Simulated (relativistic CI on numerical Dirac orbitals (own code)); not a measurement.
Ac⁷⁰⁺: computed level list

Method of calculation: Dirac-Coulomb-Breit CI, KLI orbitals optimised for each configuration, QED by a radiative potential, unscaled Slater integrals (own radial code, finite nucleus).

Configuration list (outside the closed core [Ne]): 3s2 3p6 3d, 3s2 3p5 3d2, 3s 3p6 3d2, 3s2 3p6 4s, 3s2 3p6 4p, 3s2 3p6 4d, 3s2 3p5 3d 4s, 3s2 3p6 4f, 3s2 3p5 3d 4p, 3s2 3p5 3d 4d, 3s2 3p5 3d 4f, 3s 3p6 3d 4s, 3p6 3d2 4p, 3s 3p6 3d 4p, 3s2 3p6 5s, 3s2 3p6 5p, 3s 3p6 3d 4d, 3s2 3p6 5d, 3s 3p6 3d 4f, 3s2 3p6 5f, 3s2 3p6 5g, 3p6 3d3, 3p5 3d4, 3p5 3d3 4s, 3p6 3d2 4s, 3p5 3d2 4s2, 3p6 3d2 4d, 3p5 3d3 4d, 3p5 3d2 4s 4d. Double excitations out of closed p, d and f shells are left out; levels of such configurations are missing from the list, as are those of other unlisted configurations, and high levels can miss mixing partners. These lack a partner that the ground configuration has and come out too high: 3s2 3p5 3d 4p, 3s2 3p5 3d 4f.

The lowest level is 3s2 3p6 3d 2D_3/2, with 100 % of that term; Hund's rules for 3s2 3p6 3d give 2D with J = 3/2, in agreement.

```csv
No.,Configuration,Term,J,E (eV),%,Next component (%),Lifetime (s)
1,3s2 3p6 3d,2D,3/2,0.000,100,,
2,3s2 3p6 3d,2D,5/2,182.822,100,,2.95e-08
3,3p5 3d2(3F),4D°,3/2,324.107,35,27 4F°,1.95e-10
4,3p5 3d2(3F),4D°,1/2,329.204,78,20 2P°,3.35e-11
5,3p5 3d2(3F),4F°,5/2,333.124,32,24 2D°,6.27e-11
6,3p5 3d2(3F),2G°,7/2,334.920,36,28 4G°,7.59e-07
7,3p5 3d2(1S),2P°,3/2,366.627,35,19 4P°,1.56e-10
8,3p5 3d2(3F),4D°,5/2,498.857,49,22 2F°,2.72e-09
9,3p5 3d2(3F),4G°,9/2,503.525,69,21 2G°,2.23e-08
10,3p5 3d2(3F),4F°,7/2,508.579,48,26 4D°,5.31e-11
11,3p5 3d2(3F),4D°,3/2,514.311,49,33 2D°,1.94e-11
12,3p5 3d2(3P),4P°,5/2,516.204,41,30 2F°,5.49e-11
13,3p5 3d2(1G),2H°,11/2,517.147,74,26 4G°,6.09e-05
14,3p5 3d2(3F),2G°,7/2,519.511,42,30 2F°,3.02e-10
15,3p5 3d2(3P),2S°,1/2,528.851,35,29 4P°,7.64e-10
16,3p5 3d2(1G),2F°,7/2,534.120,36,33 2G°,1.44e-10
17,3p5 3d2(3P),4D°,5/2,536.415,49,38 2D°,1.19e-10
18,3p5 3d2(1G),2G°,9/2,540.084,64,20 2H°,7.64e-07
19,3p5 3d2(3P),4S°,3/2,541.415,37,29 2D°,1.41e-10
20,3p5 3d2(3F),2D°,3/2,565.130,46,24 4F°,4.51e-13
21,3p5 3d2(1G),2F°,5/2,572.843,81,11 2D°,3.74e-13
22,3p5 3d2(3P),2P°,1/2,580.480,74,20 4D°,3.51e-13
23,3p5 3d2(3F),4G°,11/2,685.351,74,26 2H°,1.63e-08
24,3p5 3d2(1D),2D°,5/2,696.481,53,19 2F°,2.06e-10
25,3p5 3d2(3F),4F°,9/2,699.255,51,42 2G°,1.47e-08
26,3p5 3d2(1D),2F°,7/2,704.026,51,41 4D°,3.79e-12
27,3p5 3d2(1D),2P°,1/2,713.790,59,26 2S°,1.63e-10
28,3p5 3d2(3F),2F°,7/2,732.320,46,31 4D°,1.15e-12
29,3p5 3d2(1S),2P°,3/2,744.174,52,27 2D°,1.20e-11
30,3p5 3d2(3F),2D°,5/2,757.271,57,15 2F°,3.25e-13
```

Energies count from the lowest computed level; ° marks odd parity; lifetimes are radiative, by E1, M1, E2, M2, E3 decay to levels of this space only. Percentages are summed over parent terms; the parents shown are those of the largest component, closed shells are left out there.

The mean weight of the leading LS term, summed over parents, in these 30 levels is 55 %, and that of the leading jj configuration (from the same eigenvectors) 99 %, so jj coupling describes them better and the LS labels are nominal.

At this charge energies of transitions that change n are usually good to better than 1 %, and those within a shell (Δn = 0) to a few per cent.

LS names give the leading component of a level, which can be under half, so a name can repeat, a term be missing and a line seem to break the LS rules.

Timing: the run behind this took 2.5 s (wall time) on one thread of AMD EPYC 9R45 (Zen 5). The host was shared, so the time is rough.
